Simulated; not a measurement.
Species: Fm V. Configuration: [Rn] 5f10. Method: scalar-relativistic Kohn-Sham, r2SCAN, spin-unpolarised, spherical densities, finite nucleus; meta-GGA in the generalised Kohn-Sham scheme; Fermi nuclear charge, rms radius 5.89 fm (estimated from 0.836 A^(1/3) + 0.57 fm); computed with a radial shooting solver on a logarithmic mesh with Libxc functionals.

Unscreened Slater integrals over Kohn-Sham orbitals (hartree).

integral,value
"F0(5f,5f)",0.88892
"F2(5f,5f)",0.44484
"F4(5f,5f)",0.29187
"F6(5f,5f)",0.21485
"F0(5f,6p)",0.68443
"F2(5f,6p)",0.29620
"G2(5f,6p)",0.17973
"G4(5f,6p)",0.13561
"F0(5f,6s)",0.78774
"G3(5f,6s)",0.23536
"F0(5f,5d)",1.0154
"F2(5f,5d)",0.49424
"F4(5f,5d)",0.32266
"G1(5f,5d)",0.59829
"G3(5f,5d)",0.37143
"G5(5f,5d)",0.26584
"F0(6p,6p)",0.59915
"F2(6p,6p)",0.32988
"F0(6p,6s)",0.65241
"G1(6p,6s)",0.40382
"F0(6p,5d)",0.72916
"F2(6p,5d)",0.24303
"G1(6p,5d)",0.068405
"G3(6p,5d)",0.066250
"F0(6s,6s)",0.73182
"F0(6s,5d)",0.86087
"G2(6s,5d)",0.14634
"F0(5d,5d)",1.2134
"F2(5d,5d)",0.64193
"F4(5d,5d)",0.43849

Derived for the open shells (J is the average intra-shell exchange parameter used in DFT+U). 5f: F4/F2 = 0.656, F6/F2 = 0.483, J = (286 F2 + 195 F4 + 250 F6)/6435 = 0.03696 hartree.

Cost: the calculation behind this took 0.18 s (wall time) on one thread (processor not recorded).
